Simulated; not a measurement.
Input:
A basis named .json is the Basis Set Exchange file of that set.

Input:
```yaml
crystal:
  periodic: [false, false, false]
  atoms:
    - {symbol: Te, position_ang: [0.27704436, 2.05651529, -1.62507835]}
    - {symbol: Ge, position_ang: [-0.02514956, 0.03147031, -0.04129433]}
    - {symbol: Te, position_ang: [-1.79171471, 0.43751214, 1.80487910]}
    - {symbol: Te, position_ang: [-0.69883399, -2.17751113, -1.21529540]}
    - {symbol: Te, position_ang: [2.25758432, -0.37281436, 1.10816198]}
    - {symbol: H, position_ang: [-1.26150796, 1.87655128, -2.23408159]}
    - {symbol: H, position_ang: [-1.25232756, 1.98906016, 2.07235114]}
    - {symbol: H, position_ang: [-2.01437372, -1.45710967, -1.93834828]}
    - {symbol: H, position_ang: [3.04083579, -0.48805285, -0.35720384]}
basis:
  gaussian:
    orbitals: def2-QZVPPD.json
magnetization: {spin_polarized: true, initial_magnetization: 2}
correlation: {method: ccsd_t, electrons: outside_noble_gas}
```

**Question.** Predict the final energy.

**Answer.** -3146.56592 Eh (CCSD(T)/def2-QZVPPD). The basis has 591 functions.

This state (charge 0, triplet) is run at the relaxed geometry of the species with charge 0 and multiplicity 1, and is a spin state other than that species' own.
